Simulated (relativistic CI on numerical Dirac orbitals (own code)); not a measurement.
# Lr XIX: sensitivity of the levels to the model

Base calculation: Dirac-Coulomb-Breit CI, orbitals from a KLI potential per configuration, QED by a radiative potential, unscaled Slater integrals.

Configurations in the expansion (outside the closed core [Xe] 4f14 5d10): 5f5 6s2, 5f4 6s2 6p, 5f7, 5f6 6s, 5f5 6s 6p, 5f4 6s2 5g, 5f3 6s2 6p 7s, 5f3 6s2 7s2, 5f2 6s2 6p 7s2, 5f3 6s 6p 7s2, 5f2 6s2 5g 7s2. Double excitations out of closed p, d and f shells are left out; levels of such configurations are missing from the list, as are those of other unlisted configurations, and high levels can miss mixing partners.

Variants: (1) QED terms removed; (2) only the first configuration. Shifts of the energy above 5f5 6s2 6H°_5/2, in cm⁻¹, for the lowest level and the first level of each name with at least 55 % of one term (blank where a level changes its place among those of its configuration and J or its character, or is not in the variant):

```
           Level     Base    Δ(1)     Δ(2)
 5f5 6s2 6H°_5/2      0.0     0.0      0.0
 5f5 6s2 6H°_7/2  17162.1   -85.2  -1056.4
 5f5 6s2 6F°_1/2  27273.5  -110.1   -231.9
 5f5 6s2 2P°_1/2  58877.7  -194.7  +1106.9
5f5 6s2 4M°_17/2  61629.9  -203.0   -847.8
```

At this charge transitions that keep the count of f electrons are usually good to a few per cent. Terms inside the open d or f shell come out 10 to 20 % too wide with unscaled integrals. Levels that differ in their count of f electrons can be misplaced by several ten thousand cm⁻¹, since the correlation energy of f electrons is missing or only estimated; rates across such gaps can be off by orders of magnitude.

Ionisation energy from one configuration of each of the two ions, the ground ones as tabulated or assumed: base 377.352 eV; QED terms removed 377.276 eV. The NIST ASD value (theoretical) is 403 ± 20 eV. The gap of more than 2 % comes from missing correlation, or from a tabulated value that is itself an estimate.

LS names give the leading component of a level, which can be under half, so a name can repeat, a term be missing and a line seem to break the LS rules.

Timing: 3 timed runs behind this took 0.15 to 6.4 s of wall time each, on one thread of Intel Xeon 6975P-C (Granite Rapids). The hosts were shared with other jobs, which can slow a run.
